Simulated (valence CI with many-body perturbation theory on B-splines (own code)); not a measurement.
## E1 line list for Rg80+

Computed by configuration interaction combined with many-body perturbation theory (CI+MBPT): three valence electrons over a frozen Dirac-Fock core [Ar] 3d10, a basis of 11 s, 11 p, 9 d, 7 f, 5 g, 2 h, 1 i functions for each j, with the one-electron correlation potential Σ1, the two-electron term Σ2, the three-electron term Σ3, Breit, model QED; selected CI, second order for the rest (own B-spline code, finite nucleus).

No measured spectrum was set against this ion. As an estimate, large intervals hold to a few tenths of a per cent, small ones and those within an open d or f shell to about a per cent. The start configuration was taken from a lighter ion of the sequence.

Lines 201 to 250 of 268 in falling wavelength, among levels below 2721.0 eV, chosen from the strongest by gf and those to the six lowest levels. Wavelengths and rates use the calculated energies. Electric multipoles are in the length gauge, E1 and E2 with the static RPA response of the core. Weak lines are less certain than strong ones. Lines between different terms over intervals too small for the method are left out, as are lines whose strength nearly cancels. The highest levels of a list are the least certain.

Levels are named by their leading jj configuration (3d3/2^4 stands for four electrons in 3d with j = 3/2), which in mixed levels can hold well under half, so a name can repeat and another be missing. Letters in brackets count levels of one name in rising energy.

| λ vac (nm) | Upper | Lower | A (s⁻¹) | S (a.u.) |
| --- | --- | --- | --- | --- |
| 1.020 | (4s 4d3/2^2) J=3/2 | (4s 4p1/2 4d3/2) J=5/2 | 2.26e+12 | 4.74e-03 |
| 1.020 | (4p1/2 4p3/2 4d3/2) J=1/2 [b] | (4p1/2^2 4p3/2) J=3/2 | 3.16e+13 | 3.31e-02 |
| 1.019 | (4s 4d3/2^2) J=1/2 | (4s 4p1/2 4d3/2) J=1/2 | 2.52e+13 | 2.63e-02 |
| 1.017 | (4s 4p3/2 4d3/2) J=3/2 [a] | (4s 4p1/2 4p3/2) J=3/2 [a] | 2.43e+13 | 5.05e-02 |
| 1.017 | (4s^2 4d3/2) J=3/2 | (4s^2 4p1/2) J=1/2 | 4.06e+13 | 8.44e-02 |
| 1.017 | (4s 4p3/2 4d3/2) J=5/2 [b] | (4s 4p1/2 4p3/2) J=3/2 [b] | 2.19e+13 | 6.82e-02 |
| 1.017 | (4s 4p3/2 4d3/2) J=1/2 [b] | (4s 4p1/2 4p3/2) J=1/2 | 3.09e+13 | 3.21e-02 |
| 1.017 | (4s 4p3/2 4d3/2) J=1/2 [a] | (4s 4p1/2 4p3/2) J=3/2 [a] | 2.54e+13 | 2.64e-02 |
| 1.016 | (4s 4p3/2 4d3/2) J=5/2 [a] | (4s 4p1/2 4p3/2) J=3/2 [a] | 1.27e+13 | 3.94e-02 |
| 1.016 | (4s 4p1/2 4d3/2) J=3/2 [b] | (4s 4p1/2^2) J=1/2 | 4.62e+13 | 9.55e-02 |
| 1.014 | (4s 4p3/2 4d3/2) J=1/2 [b] | (4s 4p1/2 4p3/2) J=3/2 [b] | 2.26e+12 | 2.33e-03 |
| 1.010 | (4s 4d3/2^2) J=5/2 | (4s 4p1/2 4d3/2) J=5/2 | 2.92e+13 | 8.88e-02 |
| 1.007 | (4s 4d3/2^2) J=3/2 | (4s 4p1/2 4d3/2) J=3/2 [a] | 2.90e+13 | 5.83e-02 |
| 1.006 | (4s 4p3/2 4d3/2) J=3/2 [b] | (4s 4p1/2 4p3/2) J=5/2 | 1.07e+11 | 2.14e-04 |
| 1.001 | (4s 4p3/2 4d3/2) J=5/2 [b] | (4s 4p1/2 4p3/2) J=5/2 | 1.35e+12 | 4.00e-03 |
| 0.9967 | (4s 4d3/2^2) J=5/2 | (4s 4p1/2 4d3/2) J=3/2 [a] | 1.25e+12 | 3.68e-03 |
| 0.9932 | (4s 4p3/2 4d3/2) J=3/2 [b] | (4s 4p1/2 4p3/2) J=3/2 [a] | 3.64e+11 | 7.04e-04 |
| 0.9883 | (4s 4p3/2 4d3/2) J=5/2 [b] | (4s 4p1/2 4p3/2) J=3/2 [a] | 1.14e+10 | 3.25e-05 |
| 0.9858 | (4s 4p3/2 4d3/2) J=1/2 [b] | (4s 4p1/2 4p3/2) J=3/2 [a] | 2.25e+09 | 2.13e-06 |
| 0.9190 | (4s 4p3/2 4d5/2) J=5/2 [a] | (4s 4p1/2 4p3/2) J=3/2 [b] | 9.06e+10 | 2.08e-04 |
| 0.9114 | (4s 4p3/2 4d5/2) J=3/2 [a] | (4s 4p1/2 4p3/2) J=3/2 [b] | 1.67e+11 | 2.49e-04 |
| 0.9060 | (4s 4p3/2 4d5/2) J=5/2 [a] | (4s 4p1/2 4p3/2) J=5/2 | 2.07e+11 | 4.56e-04 |
| 0.9005 | (4s 4p3/2 4d5/2) J=7/2 [a] | (4s 4p1/2 4p3/2) J=5/2 | 4.29e+11 | 1.24e-03 |
| 0.8989 | (4s 4p3/2 4d5/2) J=1/2 | (4s 4p1/2 4p3/2) J=3/2 [b] | 3.69e+11 | 2.64e-04 |
| 0.8987 | (4s 4p3/2 4d5/2) J=3/2 [a] | (4s 4p1/2 4p3/2) J=5/2 | 4.91e+09 | 7.04e-06 |
| 0.8972 | (4s 4p1/2 4d5/2) J=3/2 | (4s 4p1/2^2) J=1/2 | 8.37e+11 | 1.19e-03 |
| 0.8955 | (4s 4p3/2 4d5/2) J=5/2 [a] | (4s 4p1/2 4p3/2) J=3/2 [a] | 6.74e+08 | 1.43e-06 |
| 0.8947 | (4s 4p3/2 4d5/2) J=3/2 [b] | (4s 4p1/2 4p3/2) J=3/2 [b] | 4.11e+08 | 5.81e-07 |
| 0.8918 | (4s 4p3/2 4d5/2) J=7/2 [b] | (4s 4p1/2 4p3/2) J=5/2 | 9.59e+10 | 2.69e-04 |
| 0.8913 | (4s 4p3/2 4d5/2) J=5/2 [b] | (4s 4p1/2 4p3/2) J=3/2 [b] | 1.73e+11 | 3.63e-04 |
| 0.8883 | (4s 4p3/2 4d5/2) J=3/2 [a] | (4s 4p1/2 4p3/2) J=3/2 [a] | 1.17e+11 | 1.62e-04 |
| 0.8824 | (4s 4p3/2 4d5/2) J=3/2 [b] | (4s 4p1/2 4p3/2) J=5/2 | 1.24e+11 | 1.69e-04 |
| 0.8791 | (4s 4p3/2 4d5/2) J=5/2 [b] | (4s 4p1/2 4p3/2) J=5/2 | 9.62e+10 | 1.94e-04 |
| 0.8764 | (4s 4p3/2 4d5/2) J=1/2 | (4s 4p1/2 4p3/2) J=3/2 [a] | 4.15e+09 | 2.76e-06 |
| 0.8724 | (4s 4p3/2 4d5/2) J=3/2 [b] | (4s 4p1/2 4p3/2) J=3/2 [a] | 1.51e+10 | 1.97e-05 |
| 0.8692 | (4s 4p3/2 4d5/2) J=5/2 [b] | (4s 4p1/2 4p3/2) J=3/2 [a] | 7.20e+10 | 1.40e-04 |
| 0.7737 | (4p1/2 4p3/2 4d3/2) J=5/2 [a] | (4s^2 4p3/2) J=3/2 | 6.79e+08 | 9.32e-07 |
| 0.7716 | (4p1/2 4p3/2 4d3/2) J=3/2 [a] | (4s^2 4p3/2) J=3/2 | 6.80e+08 | 6.17e-07 |
| 0.7713 | (4p1/2 4p3/2 4d3/2) J=1/2 [a] | (4s^2 4p3/2) J=3/2 | 4.27e+07 | 1.94e-08 |
| 0.7644 | (4p1/2^2 4d3/2) J=3/2 | (4s^2 4p1/2) J=1/2 | 1.43e+10 | 1.26e-05 |
| 0.7573 | (4p1/2 4p3/2 4d3/2) J=3/2 [b] | (4s^2 4p3/2) J=3/2 | 1.69e+10 | 1.45e-05 |
| 0.7567 | (4p1/2 4p3/2 4d3/2) J=5/2 [b] | (4s^2 4p3/2) J=3/2 | 2.32e+10 | 2.98e-05 |
| 0.7559 | (4p1/2 4p3/2 4d3/2) J=1/2 [b] | (4s^2 4p3/2) J=3/2 | 1.85e+10 | 7.89e-06 |
| 0.7284 | (4s 4d3/2^2) J=3/2 | (4s^2 4p3/2) J=3/2 | 3.22e+08 | 2.45e-07 |
| 0.7232 | (4s 4d3/2^2) J=5/2 | (4s^2 4p3/2) J=3/2 | 1.46e+10 | 1.63e-05 |
| 0.7182 | (4s 4d3/2^2) J=1/2 | (4s^2 4p3/2) J=3/2 | 4.32e+09 | 1.58e-06 |
| 0.6955 | (4p1/2 4p3/2 4d5/2) J=3/2 | (4s^2 4p3/2) J=3/2 | 1.55e+05 | 1.03e-10 |
| 0.6947 | (4p1/2 4p3/2 4d5/2) J=5/2 [a] | (4s^2 4p3/2) J=3/2 | 5.93e+07 | 5.89e-08 |
| 0.6888 | (4p1/2 4p3/2 4d5/2) J=5/2 [b] | (4s^2 4p3/2) J=3/2 | 3.99e+06 | 3.86e-09 |
| 0.6570 | (4s 4p1/2 4f5/2) J=3/2 | (4s^2 4p1/2) J=1/2 | 6.60e+10 | 3.70e-05 |

The calculation behind this took 2 min of wall time on one thread of Arm Neoverse V1. The host was shared with other jobs, which can slow a run.
